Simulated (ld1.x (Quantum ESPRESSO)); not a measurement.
## How hard is this Te PAW potential?

```
Element                 : Te (Z = 52)
Generator               : ld1.x (Quantum ESPRESSO) 7.5
Type                    : PAW
Functional              : LDA (PZ)
Relativity              : scalar-relativistic
Frozen core             : [Kr] 4d10
Valence charge          : 6
Reference configuration : 5s2 5p3 (charge +1)
Partial waves           : 5s (bound): rcut 1.60, rcutus 1.95 bohr; 5s channel at -1.3 Ry: rcut 1.60, rcutus 1.95 bohr; 5p (bound): rcut 1.70, rcutus 2.10 bohr; 5p channel at 0.5 Ry: rcut 1.70, rcutus 2.10 bohr; 5d channel at 0.1 Ry: rcut 1.80, rcutus 2.10 bohr
Local potential         : all-electron potential smoothed inside 1.60 bohr (lloc = -1)
Core correction         : a·sin(br)/r model core, default radius (ld1.x builds one for every PAW set, though the input has nlcc=.false.)
Augmentation charge     : PSQ, inside the norm-conserving radii
```

The pseudo-atom Hamiltonian at the reference potential is diagonalised in spherical Bessel functions j_l(qr) that vanish at 20 bohr, with q² up to the cutoff. All-electron valence levels (Ry): 5s -1.7445, 5p -1.0214.

How do the lowest levels (Ry) of each channel move with the cutoff, and are there ghosts?

| cutoff (Ry) | s #1 | s #2 | p #1 | p #2 | d #1 | f #1 | f #2 | Σ f·Δε (mRy) |
| --- | --- | --- | --- | --- | --- | --- | --- | --- |
| 8 | -1.7422 | -0.3629 | -1.0213 | -0.2224 | -0.2786 | -0.0555 | 0.0339 | 5.8 |
| 10 | -1.7439 | -0.3635 | -1.0213 | -0.2224 | -0.2794 | -0.0556 | 0.0336 | 2.2 |
| 12 | -1.7444 | -0.3638 | -1.0213 | -0.2224 | -0.2802 | -0.0556 | 0.0335 | 1.3 |
| 18 | -1.7445 | -0.3638 | -1.0214 | -0.2224 | -0.2811 | -0.0557 | 0.0332 | 0.9 |
| 21 | -1.7446 | -0.3639 | -1.0215 | -0.2224 | -0.2812 | -0.0557 | 0.0332 | 0.6 |
| 25 | -1.7447 | -0.7443 | -1.0215 | -0.2224 | -0.2812 | -0.0557 | 0.0331 | 0.3 |
| 400 | -1.7447 | -1.7222 | -1.0215 | -0.2224 | -0.2812 | -0.0557 | 0.0331 | 0.0 |

Result: ghost state, extra bound levels that the all-electron valence spectrum of the same l lacks: s at -23.4 eV (a true bound ghost makes a file unfit for plane-wave use); 10 mRy is reached at 8 Ry and 1 mRy at 18 Ry.

Test run stopped at test 1 of 9 (negative rho).

Run time: the calculation behind this needed 1.3 s of wall time on one thread (processor not recorded).
